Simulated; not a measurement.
Calculated with an electronic-structure code (gas phase, PBE0-D4/def2-TZVP geometries, no zero-point term in ΔE). CCSD(T)/CBS adds triple-zeta CCSD(T) − MP2 to the extrapolated MP2 energy (def2 sets, frozen cores). DFT in def2-TZVPP. B3LYP here is the variant with VWN-RPA as its local correlation; programs differ in this. def2 core potentials past Kr. For Sb, Te outer-core shells are correlated without core-valence functions, which leaves a few kJ/mol of doubt a bond. One conformer a species, not always the lowest.

Consider the substitution at a C–Si bond: `ClC[SiH2][SbH2]` + H₂Te → `ClC[TeH]` + `[SiH3][SbH2]`.

`ClC[SiH2][SbH2]`:

Cartesian coordinates in Å:
```
Cl 0.993 1.134 -1.779
C 1.271 0.481 -0.144
Si -0.346 0.400 0.831
Sb -2.079 -1.223 -0.150
H 1.723 -0.505 -0.254
H 1.989 1.137 0.351
H -0.015 -0.050 2.214
H -0.925 1.766 0.904
H -1.726 -0.693 -1.732
H -0.886 -2.445 -0.241
```

H₂Te:

```xyz
3

Te    0.744    0.154   -0.166
H    -0.103   -1.211    0.233
H    -0.640    1.057   -0.067
```

`ClC[TeH]`:

Z-matrix (Å, degrees):
```
C
Te 1 2.155
Cl 1 1.766 2 109.0
H 1 1.086 2 109.8 3 -118.6
H 1 1.086 2 109.9 3 118.6
H 2 1.661 1 92.5 3 179.7
```

`[SiH3][SbH2]`:

Cartesian coordinates in Å:
```
Si -0.255 0.272 -0.876
Sb 1.238 -0.484 1.080
H -0.131 -0.716 -1.979
H 0.232 1.590 -1.364
H -1.685 0.395 -0.493
H 0.113 -1.697 1.507
H 0.488 0.641 2.125
```

| level | ΔE (kcal/mol) | difference from CCSD(T)/CBS |
| --- | --- | --- |
| r2SCAN-D4 | 9.8 | 1.0 |
| PBE0-D4 | 9.9 | 1.1 |
| B3LYP-D4 | 9.3 | 0.5 |
| PBE | 8.4 | -0.4 |
| r2SCAN | 9.5 | 0.7 |
| PBE0 | 9.2 | 0.4 |
| MP2/def2-TZVPP | 8.9 | 0.1 |
| HF/def2-QZVPP | 9.0 | 0.2 |
| HF/CBS(def2) | 9.0 | 0.2 |
| CCSD/CBS(def2) | 8.9 | 0.1 |
| CCSD(T)/CBS | 8.8 | 0 |

Largest T1 diagnostic among the species: 0.014.

The D4 term adds +1.0 kcal/mol with B3LYP and +0.7 kcal/mol with PBE0; it sums over pairs of atoms, weighted by their polarisabilities, and B3LYP, whose exchange is more repulsive, gets the larger term. From PBE to PBE0 (25 % exact exchange), in def2-TZVPP and without D4, ΔE moves by +0.8 kcal/mol.

CCSD(T)/CBS has its own doubt, a few kJ/mol and more with outer-core shells, so smaller differences from it don't rank the levels.

Wall-clock times of runs on species here (3 to 10 atoms): PBE0-D4/def2-TZVPP single point (4 runs), 0.25 to 4.1 s each on 2 to 4 threads; B3LYP-D4/def2-TZVPP single point (4 runs), 0.35 to 6.5 s each on 2 to 4 threads; CCSD(T)/def2-QZVPP single point (2 runs), 3 to 6.5 s each on 2 threads, plus one NVIDIA H100 GPU for one of the runs; PBE0-D4/def2-TZVP relaxation (4 runs), 1.4 to 30 s each on 2 to 4 threads; CCSD(T)/def2-TZVPP single point (4 runs), 0.75 s to 3.9 min each on 2 to 4 threads; PBE0-D4/def2-TZVP vibrational analysis (3 runs), 1.5 to 92 s each on 2 threads. The processor was Arm Neoverse V1 (where recorded). Some hosts and some GPUs were shared with other jobs. The program was a development build.
